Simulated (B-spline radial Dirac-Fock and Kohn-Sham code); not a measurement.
Cf⁴⁵⁺: M5-N45N45 lines in intermediate coupling

System: the Cf⁴⁵⁺ ion in the configuration [Kr] 4d10 4f7.

Input file task.json (cfg lists n, l and occupation; rrms is the nuclear radius in fm):

```json
{"items": [{
  "Z": 98,
  "q": 45,
  "cfg": [[1, 0, 2], [2, 0, 2], [2, 1, 6], [3, 0, 2], [3, 1, 6], [3, 2, 10], [4, 0, 2], [4, 1, 6], [4, 2, 10], [4, 3, 7]],
  "A": 251,
  "rrms": 5.8435,
  "do": ["binding", "quiet", "double"]
}]}
```

Command: `python xray_run.py task.json out`

The computed values come from an atomic code on a B-spline grid: Dirac-Fock (average of configuration) total-energy differences with a finite nucleus, the Breit interaction including its frequency dependence, and self-energy and vacuum-polarisation corrections. The two-hole levels come from diagonalising the Coulomb interaction among the jj configurations; intensities are independent-particle Coulomb rates. Kinetic energies are from the vacuum level. Correlation and solid-state effects are left out. Open outer shells are spectators and are not coupled to the holes.

```
kinetic energy (eV)  J  leading jj holes (weight)  leading LS term (weight)
              630.6  0                N4N4 (1.00)                ³P0 (0.53)
              644.6  2                N4N4 (1.00)                ³F2 (0.63)
              708.5  4                N4N5 (1.00)                ¹G4 (0.84)
              709.4  1                N4N5 (1.00)                ³P1 (1.00)
              711.8  2                N4N5 (1.00)                ³P2 (0.51)
              717.4  3                N4N5 (1.00)                ³F3 (1.00)
              768.9  0                N5N5 (1.00)                ¹S0 (0.53)
              780.7  2                N5N5 (1.00)                ¹D2 (0.49)
              785.6  4                N5N5 (1.00)                ³F4 (0.84)
```

The intensity is shared as follows: 785.6 eV 26.8 %, 708.5 eV 21.2 %, 780.7 eV 19.0 %, 717.4 eV 10.3 %, 711.8 eV 9.9 %, 709.4 eV 6.4 %, 768.9 eV 5.7 %, 644.6 eV 0.5 %, 630.6 eV 0.2 %.

The strongest line, by its leading LS label ³F4, lies at 785.6 eV. The mean weight of the leading component is 1.00 in jj and 0.71 in LS coupling, so jj labels describe these levels better.
